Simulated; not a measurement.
Gas-phase electronic energies from the program, PBE0-D4/def2-TZVP geometries. CCSD(T)/CBS is the MP2 limit (def2-TZVPP, def2-QZVPP) plus CCSD(T) − MP2 in def2-TZVPP, frozen cores. This one scheme is used for every species, atoms too. DFT in def2-TZVPP. B3LYP here is the variant with VWN-RPA as its local correlation; programs differ in this. HSE06 is defined as in plane-wave codes. No spin–orbit coupling; open shells (•) take unrestricted orbitals. Spin–orbit coupling would lower the free atoms: a little for Al, C. Each species was taken in one conformer, which may not be the lowest.

Reaction (atomization): `[CH3][Al]([NH2])[AlH2]` → 2 Al• + C• + 7 H• + N•

`[CH3][Al]([NH2])[AlH2]`:

Cartesian coordinates in Å:
```
C 0.219 0.734 -1.784
Al -0.162 0.053 0.011
N -1.781 0.356 0.678
Al 1.453 -1.260 1.569
H 1.085 1.404 -1.778
H -0.624 1.282 -2.213
H 0.468 -0.084 -2.469
H -2.525 0.852 0.211
H -2.091 0.047 1.585
H 2.990 -1.524 1.221
H 0.967 -1.860 2.969
```

| level | ΔE (kJ/mol) | difference from CCSD(T)/CBS |
| --- | --- | --- |
| BLYP-D4 | 3440.2 | -29.7 |
| B3LYP-D4 | 3462.8 | -7.1 |
| BHLYP-D4 | 3392.2 | -77.7 |
| ωB97M-V | 3464.6 | -5.3 |
| B2PLYP | 3419.8 | -50.1 |
| PBE-QIDH | 3418.9 | -51.0 |
| revPBE | 3357.2 | -112.7 |
| B3LYP | 3434.6 | -35.3 |
| HSE06 | 3424.6 | -45.3 |
| BHLYP | 3368.4 | -101.5 |
| CAM-B3LYP | 3461.7 | -8.2 |
| MP2/def2-TZVPP | 3382.2 | -87.7 |
| MP2/def2-QZVPP | 3438.6 | -31.3 |
| SCS-MP2/def2-QZVPP | 3468.8 | -1.1 |
| HF/CBS(def2) | 2547.2 | -922.7 |
| MP2/CBS(def2) | 3476.4 | 6.5 |
| CCSD(T)/CBS | 3469.9 | 0 |

Question: What do rigid-rotor, harmonic-oscillator terms from PBE0-D4/def2-TZVP frequencies (298.15 K, 1 bar) make of the CCSD(T)/CBS value? (Best estimate.)

Answer: Computed: ΔZPE = -195.7 kJ/mol, ΔH = +3316.8 kJ/mol, ΔS = 1057 J/(mol·K), ΔG = +3001.6 kJ/mol. Open shells count their whole term as degenerate. Modes under 50 cm⁻¹ make the entropy rough.

Largest T1 diagnostic among the species: 0.018.

The D4 term adds +28.2 kJ/mol with B3LYP and +15.1 kJ/mol with PBE0; it sums over pairs of atoms, weighted by their polarisabilities, and B3LYP, whose exchange is more repulsive, gets the larger term. At CCSD(T), def2-SVP lies −220.2 kJ/mol from the extrapolated value and def2-TZVPP −94.2 kJ/mol: correlation converges slowly with the basis, and small sets miss more of it in the bonded molecule than in its fragments. In def2-TZVPP, CCSD(T) changes the Hartree–Fock value by +836.3 kJ/mol (the triples alone add +39.4 kJ/mol) and MP2 changes it by +842.8 kJ/mol; breaking electron pairs costs correlation energy, which Hartree–Fock lacks.

For atomizations the MP2-based limit and the directly extrapolated one differ by several kJ/mol either way, and by 10 to 25 for some Ge, Se and Sn compounds, so smaller differences from it don't rank the levels.

Wall times of runs on species here (11 atoms): BLYP-D4/def2-TZVPP single point, 2.6 s; PBE0-D4/def2-TZVPP single point, 3.5 s; B3LYP-D4/def2-TZVPP single point, 6 s; wB97M-V/def2-TZVPP single point, 15 s; PBE0-D4/def2-TZVP relaxation, 41 s; CCSD(T)/def2-TZVPP single point, 6.6 min. They ran on 2 threads of Arm Neoverse V2. The hosts were shared, and the program was a development build.
